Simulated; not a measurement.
A geometry optimisation was started from the structure below. CH2N (intended: SMILES C=[N]), positions of C1 and N2 exchanged.

```xyz
4

C      1.1903    -0.2441     0.0266
N      0.0012    -0.0005    -0.0021
H     -0.7798    -0.7709    -0.0227
H     -0.4117     1.0156    -0.0018
```
Charge 0, spin multiplicity 2.

Q: What does the optimisation end at, by frozen-core CCSD(T)/def2-TZVP, unrestricted?

A: After 6 energy evaluations the energy has fallen by 8.25 kcal/mol and it keeps the bonding that the shown geometry already has, which is not the intended one. The end point (C2v): minimum.

Final geometry:
Bonds (Å): C1–N2 1.298, N2–H3 1.022, N2–H4 1.022; angles (°): C1–N2–H3 122.8, C1–N2–H4 122.8, H3–N2–H4 114.5.

At the end point <S²> of the reference = 0.77. Bonds are judged by distance (1.2 times the sum of covalent radii, 1.32 for bridging hydrogen, 1.5 where pieces are held stiffly; atoms across a flat four-ring of two O, N, S or halogen bridges, and doubly bridged s-block atoms, are not joined).
